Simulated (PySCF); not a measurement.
**19F chemical shifts**

How the numbers were obtained: geometry from GFN2-xTB, NMR shieldings at PBE0/pcSseg-1/GIAO, in PySCF 2.14.0 with density-fitted response routines (single conformer, gas phase, averaged over atoms made equivalent by symmetry, fast rotation or ring inversion, no relativistic terms).

Shieldings were converted by a linear fit to measured shifts: 19F: δ = 146.13 − 0.903σ +14.6 on sp3 carbon (rms 6.0 ppm, 223 shifts, 7.0 ppm with the 5 outliers that the fit left out vs CFCl3, solution or neat liquid). A few per cent of atoms miss by over 2 rms, more outside the fitted compound classes.

Task: Give the 19F shifts of `C=C/C=C\C(F)(F)C(F)(F)F`, `C[C@@H](CF)[C@H]1[C@H](F)[C@@H]1F`, `C[C@H]1[C@@H](C(=O)Cl)C[C@@H]1F`, `Fc1cccnc1`.

Result: 
```csv
compound,environment,δ (ppm)
[CH2:1]=[CH:2]/[CH:3]=[CH:4]\[C:5]([F:6])([F:7])[C:8]([F:9])([F:10])[F:11],F9/10/11: fluorine of a CF3 group (×3),-82.4
[CH2:1]=[CH:2]/[CH:3]=[CH:4]\[C:5]([F:6])([F:7])[C:8]([F:9])([F:10])[F:11],F6/7: fluorine of a CF2 group (×2),-111.9
[CH3:1][C@@H:2]([CH2:3][F:4])[C@H:5]1[C@H:6]([F:7])[C@@H:8]1[F:9],F4: fluorine on an sp3 carbon,-214.2
[CH3:1][C@@H:2]([CH2:3][F:4])[C@H:5]1[C@H:6]([F:7])[C@@H:8]1[F:9],F9: fluorine on an sp3 carbon,-223.8
[CH3:1][C@@H:2]([CH2:3][F:4])[C@H:5]1[C@H:6]([F:7])[C@@H:8]1[F:9],F7: fluorine on an sp3 carbon,-224.7
C[C@H]1[C@@H](C(=O)Cl)C[C@@H]1F,fluorine on an sp3 carbon,-164.3
Fc1cccnc1,aryl fluorine,-126.4
```

Task: Order these by 19F shift, lowest first.
A. Fc1ccccn1
B. C#C[C@@H]1C=NC[C@H]1F
C. CC(C)c1cnnc(F)c1
D. C[Si](C)(C)c1cc(F)cnn1

Result: B (-165.2 ppm, fluorine on an sp3 carbon), D (-123.2 ppm, aryl fluorine), C (-85.0 ppm, aryl fluorine), A (-68.1 ppm, aryl fluorine).

Run times: 8 timed runs behind this (PBE0/pcSseg-1 NMR shielding; inputs of 11 to 22 atoms) took 12 s to 2 min of wall time each (median 33 s), on one thread of Arm Neoverse N1 or Arm Neoverse V1 (where recorded). Some hosts were shared with other jobs, which can slow a run.
